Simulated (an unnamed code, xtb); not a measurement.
One start, two levels: Cl2H4OSi2 (intended: SMILES [SiH3]O[SiH](Cl)Cl), bond O2-Si3 stretched by 0.9 A.

```xyz
9

Si     0.6573    -1.0773     1.2436
O      0.5011     0.6385     1.1910
Si    -0.6080     1.2729    -1.1042
Cl    -2.5361     0.4635    -1.2902
Cl     0.5880     0.7036    -2.7333
H      1.5251    -1.5555     0.1564
H     -0.6619    -1.7235     1.1666
H      1.2767    -1.4585     2.5212
H     -0.7421     2.7363    -1.1511
```
Charge 0, spin multiplicity 1.

With GFN2-xTB in xtb the first stationary point (minimum) lies 89.6 kcal/mol below the start; the intended bonds are there; point group Cs.

Q: What does PBE0/def2-TZVP, restricted in the unnamed code give from the same start?

A: The same connectivity: the first stationary point (minimum) lies 98.8 kcal/mol below the start; the intended bonds are there; point group Cs.
Bonds (Å): Si1–O2 1.648, Si1–H6 1.483, Si1–H7 1.483, Si1–H8 1.481, O2–Si3 1.607, Si3–Cl4 2.040, Si3–Cl5 2.040, Si3–H9 1.468; angles (°): O2–Si1–H6 109.6, O2–Si1–H7 109.6, O2–Si1–H8 107.3, H6–Si1–H7 110.0, H6–Si1–H8 110.2, H7–Si1–H8 110.2, Si1–O2–Si3 149.4, O2–Si3–Cl4 110.2, O2–Si3–Cl5 110.2, O2–Si3–H9 109.8, Cl4–Si3–Cl5 108.5, Cl4–Si3–H9 109.1, Cl5–Si3–H9 109.1.  Bonds are judged by distance (1.2 times the sum of covalent radii, 1.32 for bridging hydrogen, 1.5 where pieces are held stiffly; atoms across a flat four-ring of two O, N, S or halogen bridges, and doubly bridged s-block atoms, are not joined).
